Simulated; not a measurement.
The numbers below are computed, except where a source is named.
Pa3+, 88 electrons, occupied as [Rn] 5f2.

Level of theory: scalar-relativistic Kohn-Sham, SCAN, spin-unpolarised, spherical densities, finite nucleus; meta-GGA in the generalised Kohn-Sham scheme; Fermi nuclear charge, rms radius 5.6995 fm (a radial shooting solver on a logarithmic mesh with Libxc functionals).

Energy parts (eV):
| part | energy |
|---|---|
| total | -739969.39 |
| kinetic | 865367.17 |
| electron-nucleus | -1866814.54 |
| Hartree | 274091.42 |
| exchange-correlation | -12613.44 |

Orbitals (lengths in bohr, moments of r in powers of bohr; <r^-3> diverges for s and p1/2; r(90%) holds 90 % of the orbital's charge):
| orbital | occ. | eigenvalue (eV) | <r^-3> | <r^2> | r(90%) |
|---|---|---|---|---|---|
| 1s | 2 | -113034.7 | - | 0.0002701 | 0.0257 |
| 2s | 2 | -21101.13 | - | 0.004038 | 0.0909 |
| 2p | 6 | -17605.13 | 45370 | 0.003591 | 0.0885 |
| 3s | 2 | -5339.600 | - | 0.02584 | 0.221 |
| 3p | 6 | -4361.979 | 10970 | 0.02761 | 0.231 |
| 3d | 10 | -3494.787 | 1228 | 0.02302 | 0.217 |
| 4s | 2 | -1375.105 | - | 0.1197 | 0.466 |
| 4p | 6 | -1054.330 | 2864 | 0.1392 | 0.506 |
| 4d | 10 | -724.3568 | 292.2 | 0.1525 | 0.539 |
| 4f | 14 | -374.0856 | 64.68 | 0.1540 | 0.562 |
| 5s | 2 | -320.4639 | - | 0.5214 | 0.964 |
| 5p | 6 | -222.3247 | 659.5 | 0.6616 | 1.09 |
| 5d | 10 | -116.6180 | 54.60 | 0.9346 | 1.32 |
| 5f | 2 | -23.7605 | 5.045 | 2.660 | 2.38 |
| 6s | 2 | -68.6105 | - | 2.548 | 2.14 |
| 6p | 6 | -44.8057 | 109.6 | 3.707 | 2.60 |

The highest occupied level is 5f at -23.760 eV. Summed over all electrons, <r^2> = 52.25 bohr^2, which gives a Langevin (diamagnetic) susceptibility term of -41.4 x 10^-6 cm^3/mol.

The run behind this took 0.21 s of wall time on one thread of Arm Neoverse N1. The host was shared with other jobs.
